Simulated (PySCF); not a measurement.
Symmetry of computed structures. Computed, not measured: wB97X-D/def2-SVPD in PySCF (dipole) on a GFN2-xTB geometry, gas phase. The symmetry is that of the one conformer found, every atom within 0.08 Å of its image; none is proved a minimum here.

Problem. Point group, rotor type and polarity of `[CH2:1]=[C:2]([O:3][CH3:4])[C:5]([CH3:6])=[O:7]` with C1–C2–O3–C4 0°, C1–C2–C5–C6 180°, H–C4–O3–C2 -61° (nearest H), H–C6–C5–C2 -59° (nearest H)?

Solution. Cs; asymmetric top; symmetry number 1; 2 operations, which sort the 15 atoms into 13 sets; dipole 3.66 D, in the ab plane, which is the mirror.

Problem. `[CH3:1][O:2][C:3](=[O:4])[CH:5]1[CH2:6][CH2:7]1` with C1–O2–C3–O4 0°, O2–C3–C5–C6 -146°, H–C1–O2–C3 -60° (nearest H): symmetry, top, dipole?

Solution. Cs; near-prolate asymmetric top; symmetry number 1; 2 operations, which sort the 15 atoms into 11 sets; dipole 1.73 D, in the ab plane, which is the mirror; A, B, C = 7280, 1631, 1500 MHz.

Problem. What symmetry has `[CH3:1][C:2](=[O:3])[CH2:4][C:5]([CH3:6])=[O:7]` with C1–C2–C4–C5 89°, C2–C4–C5–C6 89°, H–C1–C2–O3 7° (nearest H), H–C6–C5–C4 -48° (nearest H)?

Solution. C2; asymmetric top; symmetry number 2; 2 operations, which sort the 15 atoms into 8 sets; this conformer is chiral (no improper operation); dipole 1.75 D, along c, the twofold axis; A, B, C = 4096, 2067, 1613 MHz.

Timing: 3 timed runs behind this (TDDFT wB97X-D/def2-SVPD; inputs of 15 atoms) needed 32 to 48 s of wall time each, on one thread (processor not recorded).
